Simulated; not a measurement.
The curium ion Cm89+, configuration [He] 2s2 2p3. Method: non-relativistic Kohn-Sham, LB94 model potential, spin-polarised, spherical densities, point nucleus; open shells are filled with parallel spins first (spin-orbit coupling, left out, can overturn this in heavy ions); relativity is left out, which matters for an element this heavy; computed with a radial shooting solver on a logarithmic mesh with Libxc functionals. Some entries of the table are withheld. Estimate them.

| orbital | occ. | eigenvalue (eV) | <r> (bohr) | <r^2> (bohr^2) |
|---|---|---|---|---|
| 1s down | 1 | -120632.0 | 0.01571 | 0.0003293 |
| 1s up | 1 | -120607.8 | 0.01571 | 0.0003296 |
| 2s up | 1 | -28798.45 | 0.06411 | 0.004798 |
| 2s down | 1 | -28673.49 | 0.06421 | 0.004814 |
| 2p up | 3 | (1) | 0.05382 | 0.003484 |
| 2p down | 0 | (2) | 0.05385 | 0.003489 |
| 3s up | 0 | -12586.91 | 0.1460 | 0.02422 |
| 3s down | 0 | -12550.25 | 0.1463 | 0.02432 |
| 3p up | 0 | (3) | 0.1362 | 0.02138 |
| 3p down | 0 | (4) | 0.1365 | 0.02146 |

Answer. 
(1) 2p up eigenvalue (eV): -28461.20
(2) 2p down eigenvalue (eV): -28339.99
(3) 3p up eigenvalue (eV): -12478.40
(4) 3p down eigenvalue (eV): -12443.76

The calculation behind this needed 0.09 s (wall time) on one thread (processor not recorded).
